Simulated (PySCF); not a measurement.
Spectrum to structure. Computed with PySCF 2.14.0, density-fitted response routines, TDDFT CAM-B3LYP/def2-SVPD, vertical, gas phase, core orbitals frozen in the response. Geometries: GFN2-xTB, one conformer each.

| state | E (eV) | f |
| --- | --- | --- |
| S1 | 5.52 | 0.0034 |
| S2 | 5.72 | 0.0004 |
| S3 | 5.84 | 0.0088 |
| S4 | 5.92 | 0.010 |
| S5 | 6.12 | 0.0008 |
| S6 | 6.18 | 0.0001 |
| S7 | 6.29 | 0.018 |
| S8 | 6.41 | 0.057 |

Question: Which structure fits?
A. `CC[C@@H](C)P1PP1`
B. `Clc1ccpc(Cl)p1`
C. `Cc1ccpc(Cl)p1`

Answer: A. Its S1, at 5.52 eV, is the highest among the candidates; the nearest of the others has S1 at 4.00 eV. S1 is HOMO→LUMO (85%). Löwdin shares by element: HOMO phosphorus 89%; LUMO phosphorus 83%, hydrogen 4% or more. At the same level the other candidates give, for their lowest levels:
- `Clc1ccpc(Cl)p1`: 3.89 eV (f 0.007); 4.39 eV (f 0.041); 4.52 eV (f 0.017); 4.70 eV (f 0.002); 4.91 eV (f 0.240); T1 2.63 eV; HOMO -8.51, LUMO -1.61 eV
- `Cc1ccpc(Cl)p1`: 4.00 eV (f 0.002); 4.51 eV (f 0.007); 4.56 eV (f 0.014); 4.63 eV (f 0.005); 5.00 eV (f 0.311); T1 2.73 eV; HOMO -8.34, LUMO -1.16 eV

Shape of the structure used: `[CH3:1][CH2:2][C@@H:3]([CH3:4])[p:5]1[pH:6][pH:7]1`: C1–C2–C3–C4 67°, C2–C3–P5–P6 149°.
Triplets come from the Tamm–Dancoff approximation.

Time and hardware: 3 timed runs behind this (TDDFT CAM-B3LYP/def2-SVPD; inputs of 10 to 18 atoms) needed 1.8 to 2.3 min of wall time each, on one thread (processor not recorded).
